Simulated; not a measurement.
Spin states of TaC, started linear. Each multiplicity (2, 4, 6) was relaxed separately from this start (or a copy with other small noise):

```xyz
2

Ta    -0.0144    -0.0247    -1.2187
C      0.0144     0.0247     1.2187
```

Charge 0. Energies are electronic, without zero-point terms. Only these multiplicities were tried. The multiplicity alone is fixed; the spatial state is the one that the search reached.

Results with PBE0/def2-TZVP with def2 ECPs (unrestricted):

| state | ΔE (kcal/mol) | <S²> | point group | bonding | Hessian |
|---|---|---|---|---|---|
| doublet | 0.0 | 1.32 | C∞v | same bonds | minimum |
| quartet | 3.7 | 3.78 | C∞v | same bonds | minimum |
| sextet | 25.7 | 8.75 | C∞v | same bonds | minimum |

- doublet: Bond lengths (Å): Ta1–C2 1.746.
- quartet: Distances (Å): Ta1–C2 1.764.
- sextet: Bond lengths (Å): Ta1–C2 1.984.

Spin–orbit coupling is left out, which matters for heavy atoms.
doublet: <S²> is 1.32 against 0.75 for a pure state, so the energy is that of a mixture of spin states.
